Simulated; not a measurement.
Reactions of `CC=C(F)C=S`.

Gas-phase electronic energies from the program, PBE0-D4/def2-TZVP geometries. CCSD(T)/CBS adds triple-zeta CCSD(T) − MP2 to the extrapolated MP2 energy (def2 sets, frozen cores). This one scheme is used for every species. Double bonds are as drawn, so ΔE can hold a change between cis and trans. def2 core potentials past Kr. For Sn outer-core shells are correlated without core-valence functions, which leaves a few kJ/mol of doubt a bond. Each species was taken in one conformer, which may not be the lowest.

(1) Order these by ΔE at CCSD(T)/CBS, lowest first. (Estimate.)
A. `C/C=C(\F)C=S` + `O[SiH2]O` → `O[SiH2]OC=S` + `C/C=C\F`
B. `C/C=C(\F)C=S` + `[SiH3][SnH3]` → `S=C[SiH2][SnH3]` + `C/C=C\F`
C. `C/C=C(\F)C=S` + NH₃ → `C/C=C(\N)F` + `C=S`
D. `C/C=C(\F)C=S` + `BO` → `BO/C(F)=C/C` + `C=S`

Largest T1 diagnostic: 0.016, for `C=S`.

Results:

(1) B (+4.5 kJ/mol), A (+38.9 kJ/mol), C (+46.9 kJ/mol), D (+68.6 kJ/mol).

Wall-clock times of runs on species here: PBE0-D4/def2-TZVP vibrational analysis (7 runs), 7.5 s to 2.7 min each. They ran on 2 to 4 threads of AMD EPYC 7R13 or Arm Neoverse V1 (where recorded). Some shared hosts; development build.
